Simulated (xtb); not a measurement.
xtb input (GFN2-xTB):

```bash
xtb mol.xyz --gfn 2 --sp --chrg 1 --uhf 1
```
mol.xyz:
```
11

C     -2.04635261    -0.18638224    -0.14124366
C     -0.57560071    -0.19322420    -0.13765363
C      0.48569593     0.46242764     0.32437271
F      0.69718914     1.54240827     1.07669341
C      1.40487656    -0.51057577    -0.34712781
O      0.17723582    -1.17844071    -0.81859252
H     -2.41701465     0.65572592     0.44233359
H     -2.42951573    -0.10350903    -1.16126844
H     -2.43774476    -1.11176271     0.28842559
H      1.99418228    -0.14985129    -1.18984950
H      1.98578904    -1.17822429     0.28877263
```

End of the output:

```
         :::::::::::::::::::::::::::::::::::::::::::::::::::::
         ::                     SUMMARY                     ::
         :::::::::::::::::::::::::::::::::::::::::::::::::::::
         :: total energy             -19.331440602461 Eh    ::
         :: gradient norm              0.162413682938 Eh/a0 ::
         :: HOMO-LUMO gap              4.718216526985 eV    ::
         ::.................................................::
         :: SCC energy               -19.523904809313 Eh    ::
         :: -> isotropic ES            0.124439766568 Eh    ::
         :: -> anisotropic ES         -0.007274233535 Eh    ::
         :: -> anisotropic XC          0.002726537258 Eh    ::
         :: -> dispersion             -0.004584457152 Eh    ::
         :: repulsion energy           0.192464206852 Eh    ::
         :: add. restraining           0.000000000000 Eh    ::
         :: total charge               1.000000000003 e     ::
         :::::::::::::::::::::::::::::::::::::::::::::::::::::

           -------------------------------------------------
          |                Property Printout                |
           -------------------------------------------------

    * Orbital Energies and Occupations

         #    Occupation            Energy/Eh            Energy/eV
      -------------------------------------------------------------
         1        2.0000           -1.0752385             -29.2587
       ...           ...                  ...                  ...
         5        2.0000           -0.8390464             -22.8316
         6        2.0000           -0.8307215             -22.6051
         7        2.0000           -0.8254121             -22.4606
         8        2.0000           -0.8213351             -22.3497
         9        2.0000           -0.7714941             -20.9934
        10        2.0000           -0.7669821             -20.8706
        11        2.0000           -0.7515463             -20.4506
        12        2.0000           -0.7414647             -20.1763
        13        2.0000           -0.7213625             -19.6293
        14        2.0000           -0.6972646             -18.9735
        15        2.0000           -0.6885939             -18.7376
        16        2.0000           -0.6825010             -18.5718
        17        1.0000           -0.6439493             -17.5228 (HOMO)
        18                         -0.4705580             -12.8045 (LUMO)
        19                         -0.2922932              -7.9537
        20                         -0.2265899              -6.1658
        21                         -0.2223149              -6.0495
        22                         -0.0932262              -2.5368
        23                         -0.0813585              -2.2139
        24                         -0.0371089              -1.0098
        25                         -0.0239831              -0.6526
        26                          0.0017859               0.0486
        27                          0.0090170               0.2454
        28                          0.0586065               1.5948
        29                          0.4875643              13.2673
      -------------------------------------------------------------
                  HL-Gap            0.1733913 Eh            4.7182 eV
             Fermi-level           -0.6102390 Eh          -16.6054 eV

     #   Z          covCN         q      C6AA      α(0)
     1   6 C        3.752    -0.139    23.238     6.875
     2   6 C        3.265     0.190    22.893     7.724
     3   6 C        2.866     0.221    23.363     7.923
     4   9 F        0.784    -0.034     9.652     3.670
     5   6 C        4.123     0.045    19.744     6.311
     6   8 O        1.814    -0.155    16.623     5.506
     7   1 H        0.925     0.143     1.443     1.878
     8   1 H        0.924     0.196     1.120     1.655
     9   1 H        0.924     0.196     1.120     1.655
    10   1 H        0.925     0.169     1.270     1.762
    11   1 H        0.925     0.169     1.270     1.762

 Mol. C6AA /au·bohr⁶  :        992.423362
 Mol. C8AA /au·bohr⁸  :      22952.674919
 Mol. α(0) /au        :         46.721734

Wiberg/Mayer (AO) data.
largest (>0.10) Wiberg bond orders for each atom

 ---------------------------------------------------------------------------
     #   Z sym  total        # sym  WBO       # sym  WBO       # sym  WBO
 ---------------------------------------------------------------------------
     1   6 C    3.956 --     2 C    1.150     7 H    0.958     9 H    0.857
                             8 H    0.857
     2   6 C    3.891 --     3 C    1.371     6 O    1.181     1 C    1.150
     3   6 C    3.775 --     2 C    1.371     4 F    1.181     5 C    1.039
     4   9 F    1.372 --     3 C    1.181
     5   6 C    3.895 --     3 C    1.039     6 O    0.936    11 H    0.922
                            10 H    0.922
     6   8 O    2.369 --     2 C    1.181     5 C    0.936
     7   1 H    0.980 --     1 C    0.958
     8   1 H    0.960 --     1 C    0.857
     9   1 H    0.960 --     1 C    0.857
    10   1 H    0.971 --     5 C    0.922
    11   1 H    0.971 --     5 C    0.922
 ---------------------------------------------------------------------------

Topologies differ in total number of bonds
Writing topology from bond orders to xtbtopo.mol

molecular dipole:
                 x           y           z       tot (Debye)
 q only:       -0.625      -0.321      -0.227
   full:       -0.542      -0.288      -0.203       1.643
molecular quadrupole (traceless):
                xx          xy          yy          xz          yz          zz
 q only:       13.254      -0.592      -6.998      -0.305      -1.008      -6.256
  q+dip:       12.802      -1.011      -7.448      -0.611      -2.835      -5.355
   full:       12.454      -0.905      -7.329      -0.542      -2.981      -5.126

           -------------------------------------------------
          | TOTAL ENERGY              -19.331440602461 Eh   |
          | GRADIENT NORM               0.162413682938 Eh/α |
          | HOMO-LUMO GAP               4.718216526985 eV   |
           -------------------------------------------------

------------------------------------------------------------------------
Note: The following floating-point exceptions are signalling: IEEE_UNDERFLOW_FLAG IEEE_DENORMAL
normal termination of xtb
------------------------------------------------------------------------
 total:
 SCF:
```
